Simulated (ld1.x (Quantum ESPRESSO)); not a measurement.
LDA (PZ) ultrasoft dataset for Ir (Z = 77), fully relativistic all-electron reference.

```json
{
  "Element": "Ir",
  "Generator": "ld1.x (Quantum ESPRESSO) 7.5",
  "Type": "ultrasoft",
  "Functional": "LDA (PZ)",
  "Relativity": "fully relativistic",
  "Frozen core": "[Kr] 4d10 4f14",
  "Valence charge": "17",
  "Reference configuration": "5s2 5p6 5d7 6s2 6p0",
  "Partial waves": "5s (bound): rcut 1.25, rcutus 1.60 bohr; 6s (bound): rcut 1.25, rcutus 1.60 bohr; 5p (bound): rcut 1.50, rcutus 1.85 bohr; 6p (bound, empty): rcut 1.50, rcutus 1.85 bohr; 5d (bound): rcut 1.80, rcutus 2.20 bohr; 5d channel at 2.5 Ry: rcut 1.80, rcutus 2.20 bohr",
  "Local potential": "all-electron potential smoothed inside 1.20 bohr (lloc = -2)",
  "Core correction": "a·sin(br)/r model core inside 1.20 bohr",
  "Augmentation charge": "built from norm-conserving waves at rcut, not smoothed further"
}
```

Open shells are filled in proportion to 2j + 1 (rel_dist='average').

All-electron outer shells of the reference configuration (LDA (PZ), scalar-relativistic, ld1.x):

```
shell  level (eV)  outermost node (bohr)  outermost maximum (bohr)
   4d     -290.88                   0.21                      0.42
   5s      -98.30                   0.50                      0.89
   4f      -62.55                      –                      0.39
   5p      -54.92                   0.54                      1.01
   5d       -7.36                   0.59                      1.31
   6s       -6.59                   1.17                      2.38
   6p       -1.35                   1.39                      3.43
```

Calculated quality:

| Property | Result |
| --- | --- |
| Largest excitation error | +4317 meV (all-electron minus pseudo) for 5s2 5p6 5d7 6s0 6p0, out of 7 test configurations |
| Lowest eigenvalue of the overlap operator | -0.71 (d3/2 channel); it is negative, so in a basis up to 400 Ry S is not positive definite and the file is unfit for use |

A Bessel basis up to 400 Ry misses an occupied level by 1.30 Ry, so cutoffs and ghosts were not judged. Its overlap operator is not positive definite in a basis up to 400 Ry (lowest eigenvalue p1/2 0.0000, d3/2 -0.71, d5/2 -0.57), so the file is unfit for use: the generalised eigenproblem breaks down once the basis is large enough, and its test numbers describe a broken file. The potential misses its own reference levels by up to 1.8 eV, so it is not fit for use.

Generation and tests took about 3.7 s on one core of a shared server CPU.
